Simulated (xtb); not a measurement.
I$_{2}$Sn, charge +1, doublet, at a GFN2-xTB geometry (such geometries of metal compounds can be far from the true shape) (a state made from the parent by changing its charge; the spin is typed, not shown lowest). Base run: xtb with GFN1-xTB.

Input for xtb:
```
$ xtb mol.xyz --gfn 1 --chrg 1 --uhf 1 --json

# file mol.xyz
3

Sn    -0.00242820    -0.00227352     1.36744649
I      0.99109659    -1.68231466    -0.64606286
I     -0.98880584     1.68445949    -0.64398100
```

Variants of this job, named by their change:

| change | ΔE vs base (eV) | SCF cycles |
|---|---|---|
| base | 0.00 | 7 |
| charge = 3; multiplicity = 2 | 48.13 | 9 |
| charge = 2; multiplicity = 1 | 20.65 | 8 |
| charge = 1; multiplicity = 6 | 11.26 | 10 |
| charge = 0; multiplicity = 1 | -13.73 | 11 |
| charge = 2; multiplicity = 3 | 20.87 | 8 |
| charge = 1; multiplicity = 4 | 4.36 | 8 |

All states are at the same geometry, so the differences are vertical. In GFN-xTB differences between charges lack an empirical shift and aren't ionisation energies, and spin states lack spin polarisation.
